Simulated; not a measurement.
Reaction (formal loss of a carbene): `C[CH2][Zn][CH3]` → `[CH2]` (triplet) + `C[CH2][ZnH]`

Isolated molecules relaxed with PBE0-D4/def2-TZVP; ΔE leaves out vibrations. CCSD(T)/CBS is the MP2 limit (def2-TZVPP, def2-QZVPP) plus CCSD(T) − MP2 in def2-TZVPP, frozen cores. This one scheme is used for every species. Functionals use def2-TZVPP. Triplets are unrestricted, without spin–orbit coupling. Scalar relativity is left out up to krypton. Each species was taken in one conformer, which may not be the lowest.

```
 level  ΔE (kJ/mol)
B97M-V        455.0
B2PLYP        456.4
```

Task: What does CCSD(T)/CBS give? (Estimate.)

Result: the program gave: +467.2 kJ/mol. The listed levels differ from it by -12.2, -10.8 kJ/mol.

Largest T1 diagnostic among the species: 0.013.

At CCSD(T), def2-SVP lies −25.3 kJ/mol from the extrapolated value and def2-TZVPP −14.2 kJ/mol. In def2-TZVPP, CCSD(T) changes the Hartree–Fock value by +147.2 kJ/mol (the triples alone add +12.5 kJ/mol) and MP2 changes it by +165.5 kJ/mol.

CCSD(T)/CBS has its own doubt, a few kJ/mol, so smaller differences from it don't rank the levels.

Wall-clock times of runs on species here (3 to 12 atoms): CCSD(T)/def2-SVP single point, 0.46 s on 2 threads; PBE0-D4/def2-TZVP vibrational analysis (3 runs), 1.9 to 99 s each on 2 to 4 threads, plus one NVIDIA H100 GPU for one of the runs. They ran on AMD EPYC 7R13 or Arm Neoverse V2. The hosts and some GPUs were shared with other jobs. The program was a development build.
